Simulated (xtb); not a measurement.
xtb input (GFN2-xTB) for LiCl in the triplet state (two unpaired electrons; an excited state, the ground state being the closed-shell singlet):

```bash
xtb mol.xyz --gfn 2 --ohess tight --chrg 0 --uhf 2
```
mol.xyz:
```
2

Li    -0.56765519    -0.50298636    -0.57700146
Cl     0.58618089     0.55080853     0.55658490
```

End of the output:

```
   ------------------------------------------------------------------------
       1    211.09    -0.60650 ( 99.69%)    -0.62890 (  0.31%)    -0.60657
   ------------------------------------------------------------------------

   temp. (K)  partition function   enthalpy   heat capacity  entropy
                                   cal/mol     cal/K/mol   cal/K/mol   J/K/mol
 298.15  VIB   1.57                  341.092      1.821      2.034
         ROT   444.                  592.502      1.987     14.101
         INT   695.                  933.594      3.809     16.136
         TR   0.267E+27             1481.254      4.968     37.143
         TOT                        2414.8475     8.7768    53.2787   222.9181

       T/K    H(0)-H(T)+PV         H(T)/Eh          T*S/Eh         G(T)/Eh
   ------------------------------------------------------------------------
    298.15    0.384830E-02    0.432921E-02    0.253144E-01   -0.209852E-01
   ------------------------------------------------------------------------

         :::::::::::::::::::::::::::::::::::::::::::::::::::::
         ::                  THERMODYNAMIC                  ::
         :::::::::::::::::::::::::::::::::::::::::::::::::::::
         :: total free energy          -4.692358407562 Eh   ::
         ::.................................................::
         :: total energy               -4.671373187550 Eh   ::
         :: zero point energy           0.000480903487 Eh   ::
         :: G(RRHO) w/o ZPVE           -0.021466123499 Eh   ::
         :: G(RRHO) contrib.           -0.020985220012 Eh   ::
         :::::::::::::::::::::::::::::::::::::::::::::::::::::
Note: The following floating-point exceptions are signalling: IEEE_DIVIDE_BY_ZERO IEEE_UNDERFLOW_FLAG IEEE_DENORMAL
normal termination of xtb

optimized geometry written to: xtbopt.xyz

           -------------------------------------------------
          | TOTAL ENERGY               -4.671373187550 Eh   |
          | TOTAL ENTHALPY             -4.667043979550 Eh   |
          | TOTAL FREE ENERGY          -4.692358407562 Eh   |
          | GRADIENT NORM               0.000014129974 Eh/α |
          | HOMO-LUMO GAP               3.196421724325 eV   |
           -------------------------------------------------

------------------------------------------------------------------------
------------------------------------------------------------------------
 total:
 SCF:
 ANC optimizer:
 analytical hessian:
```
